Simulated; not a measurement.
Reaction (ligand exchange at a Te–C bond): `NC#C[TeH]` + PH₃ → `P[TeH]` + `C#CN`

Computed with an electronic-structure code on PBE0-D4/def2-TZVP structures; ΔE is electronic, products minus reactants. CBS: MP2 limit from def2 TZ/QZ plus the TZ coupled-cluster correction, frozen cores. This one scheme is used for every species. DFT in def2-TZVPP. def2 core potentials past Kr. For Te outer-core shells are correlated without core-valence functions, which leaves a few kJ/mol of doubt a bond. One conformer a species, not always the lowest.

`NC#C[TeH]`:

```xyz
7

N    -0.371    1.590    0.666
C    -0.186    0.391    0.119
C     0.048   -0.703   -0.348
Te    0.176   -2.491   -1.234
H    -0.355    2.390    0.054
H    -1.023    1.660    1.430
H     1.710   -2.836   -0.687
```

PH₃:

```xyz
4

P     0.205   -0.094    0.535
H    -1.063    0.494    0.285
H    -0.005   -1.135   -0.407
H     0.862    0.735   -0.412
```

`P[TeH]`:

```xyz
5

P    -0.687    0.629   -0.110
Te    1.038   -1.123    0.114
H     0.179    1.625   -0.630
H    -0.578    1.119    1.218
H     0.047   -2.249   -0.591
```

`C#CN`:

Cartesian coordinates in Å:
```
C 0.798 0.212 -1.186
C 0.154 0.098 -0.178
N -0.545 0.031 0.968
H 1.366 0.309 -2.079
H -1.547 0.018 0.855
H -0.226 -0.669 1.621
```

```json
{"level": "r2SCAN-D4", "ΔE (eV)": "-0.48"}
{"level": "r2SCAN", "ΔE (eV)": "-0.49"}
{"level": "BHLYP", "ΔE (eV)": "-0.50"}
{"level": "CCSD/def2-SVP", "ΔE (eV)": "-0.45"}
```

(1) What does CCSD(T)/CBS give? (An estimate is asked.)

(2) What do rigid-rotor, harmonic-oscillator terms from PBE0-D4/def2-TZVP frequencies (298.15 K, 1 bar) make of the CCSD(T)/CBS value? (Estimate.)

Largest T1 diagnostic among the species: 0.013.

Answers

(1) The program gave: -0.51 eV. The listed levels differ from it by 0.03, 0.02, 0.01, 0.06 eV.

(2) The calculation gave: ΔZPE = +0.06 eV, ΔH = -0.47 eV, ΔS = 9 J/(mol·K), ΔG = -0.50 eV.

At CCSD(T), def2-SVP lies +0.09 eV from the extrapolated value and def2-TZVPP +0.09 eV. In def2-TZVPP, CCSD(T) changes the Hartree–Fock value by +0.09 eV (the triples alone add +0.01 eV) and MP2 changes it by +0.07 eV.

CCSD(T)/CBS has its own doubt, a few kJ/mol and more with outer-core shells, so smaller differences from it don't rank the levels.

Wall-clock times of runs on species here (4 to 7 atoms): CCSD(T)/def2-SVP single point (4 runs), 0.2 to 5.5 s each; PBE0-D4/def2-TZVPP single point (4 runs), 0.6 to 3 s each; r2SCAN-D4/def2-TZVPP single point (4 runs), 0.95 to 6 s each; PBE0-D4/def2-TZVP relaxation (4 runs), 2.5 to 30 s each; CCSD(T)/def2-TZVPP single point (4 runs), 1 s to 1.9 min each; PBE0-D4/def2-TZVP vibrational analysis (4 runs), 8.5 s to 1.9 min each. They ran on 2 threads of Arm Neoverse V1 (where recorded). Some hosts were shared with other jobs. The program was a development build.
